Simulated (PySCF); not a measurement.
## Electron correlation in Cm²⁺ (curium, charge +2)

[Rn] 5f8, high-spin 7F determinant. All numbers are calculated (PySCF 2.14, the spin-free X2C one-electron Hamiltonian (Gaussian nucleus), in cc-pVTZ-X2C (11s10p8d6f3g1h, 161 functions)). Frozen: [Xe] 4f14 5d10; 16 electrons correlated.

MP2 pair energies summed by pair of shells (mhartree):

```json
{"pair": "5f-6p", "energy": "-267.17", "share (%)": "40.1"}
{"pair": "5f-5f", "energy": "-196.90", "share (%)": "29.5"}
{"pair": "6p-6p", "energy": "-110.45", "share (%)": "16.6"}
{"pair": "5f-6s", "energy": "-53.72", "share (%)": "8.1"}
{"pair": "6s-6p", "energy": "-33.11", "share (%)": "5.0"}
{"pair": "6s-6s", "energy": "-5.19", "share (%)": "0.8"}
```

Total MP2 correlation energy: -666.55 mhartree.

Same-spin part -286.32 and opposite-spin part -380.23 mhartree; SCS-MP2 scales them by 1/3 and 6/5 to -551.72 mhartree.

Time and hardware: the PySCF run behind this took 2.9 s of wall time on 2 threads of Arm Neoverse V2. The host was shared with other jobs. Work shared with other runs, such as the integrals, isn't counted.
